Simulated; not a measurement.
Values are calculated unless marked as measured or tabulated.
These are the eigenvalues of the occupied orbitals of an atom or ion with whole-number occupations (eV). Code: a radial shooting solver on a logarithmic mesh with Libxc functionals. Model: scalar-relativistic Kohn-Sham, r2SCAN, spin-polarised, spherical densities, finite nucleus; meta-GGA in the generalised Kohn-Sham scheme; Fermi nuclear charge, rms radius of each element as measured or else 0.836 A^(1/3) + 0.57 fm.

1s down: -146364.1
1s up: -146364.1
2s up: -28438.65
2s down: -28438.65
2p up: -22747.11
2p down: -22747.10
3s up: -7403.050
3s down: -7402.833
3p up: -5851.834
3p down: -5851.601
3d up: -4692.923
3d down: -4692.744
4s up: -1991.555
4s down: -1991.457
4p up: -1485.608
4p down: -1485.553
4d up: -1041.704
4d down: -1041.630
4f up: -596.4141
4f down: -596.2400
5s up: -459.3368
5s down: -458.7808
5p up: -297.7992
5p down: -297.0360
5d up: -144.8981
5d down: -144.0106
6s up: -63.4970
6s down: -62.8494
6p up: -26.4147
6p down: -26.0247
5f up: -5.9853
5f down: -5.1970
7s up: -4.1892
7s down: -4.1509

Which element is it, and in what charge state? The configuration may be excited. Open shells, if any, are filled with parallel spins first.

Answer. Z = 101, mendelevium, charge 0: Md in [Rn] 5f13 7s2. The list shows which subshells hold electrons but not how many an open one holds; the 1s level, -5378.8 hartree, gives Z - s = 103.7 by -(Z - s)^2/2, which with screening and relativity narrows Z to a few neighbours, and the depths of the outer levels then fix element, charge and occupations together.

Cost: the run behind this took 0.34 s of wall time on one thread (processor not recorded).
